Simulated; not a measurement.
Ru(C5H4Me)(CO)2(SCN) (C₉H₇NO₂RuS), relaxed as a singlet with RKS r2SCAN-D4/def2-SVP, starting from the GFN2-xTB geometry. Force threshold 0.03 eV/Å.

In the def2 sets Ru takes a core potential; there is no spin–orbit coupling. The relaxation made no stability test and no search for a lower SCF solution.

Start:

```xyz
21

Ru    0.587   -0.943   -0.093
C    -0.561    0.960    0.534
C    -0.277    2.411    0.325
C    -1.375    0.141   -0.290
C    -1.586   -1.100    0.380
C    -0.862   -1.063    1.604
C    -0.191    0.193    1.676
H     0.683    2.694    0.754
H    -1.057    2.995    0.818
H    -0.281    2.663   -0.734
H    -1.916    0.487   -1.161
H    -2.297   -1.863    0.089
H    -0.919   -1.799    2.396
H     0.292    0.592    2.558
C     0.623   -2.014   -1.611
O     0.605   -2.673   -2.541
C     1.959   -1.941    0.654
O     2.777   -2.556    1.160
S     2.253    0.571   -1.119
C     1.146    0.961   -2.292
N     0.396    1.283   -3.106
```

Estimate the energy that the relaxation releases and the steps that it takes.

6.5 kcal/mol, in 7 steps; 84 s on 4 threads of Arm Neoverse V1 on a shared host. No frequencies were taken in this run, so the end may be a saddle point.

Does the start keep its bonding?

By distances, no bond broke or formed. The bond that changes most is Ru1–S19, from 2.47 to 2.42 Å (atoms count from 1).

Predict the relaxed structure.


```xyz
21

Ru    0.555   -0.931   -0.069
C    -0.631    0.977    0.577
C    -0.280    2.398    0.303
C    -1.435    0.131   -0.255
C    -1.599   -1.134    0.412
C    -0.862   -1.083    1.633
C    -0.252    0.219    1.728
H     0.710    2.652    0.704
H    -1.026    3.051    0.788
H    -0.291    2.610   -0.775
H    -1.869    0.422   -1.213
H    -2.191   -1.977    0.054
H    -0.795   -1.880    2.374
H     0.360    0.584    2.553
C     0.533   -2.047   -1.558
O     0.474   -2.745   -2.473
C     1.929   -1.922    0.711
O     2.741   -2.546    1.240
S     2.186    0.489   -1.163
C     1.212    1.127   -2.372
N     0.530    1.607   -3.199
```
Bond lengths: 7 × C–Ru 1.86 to 2.34 Å; 6 × C–C 1.43 to 1.49 Å; 2 × C–O 1.15 Å; 1 × C–S 1.68 Å; 1 × C–N 1.17 Å; 1 × Ru–S 2.42 Å; 7 × C–H 1.09 to 1.10 Å.
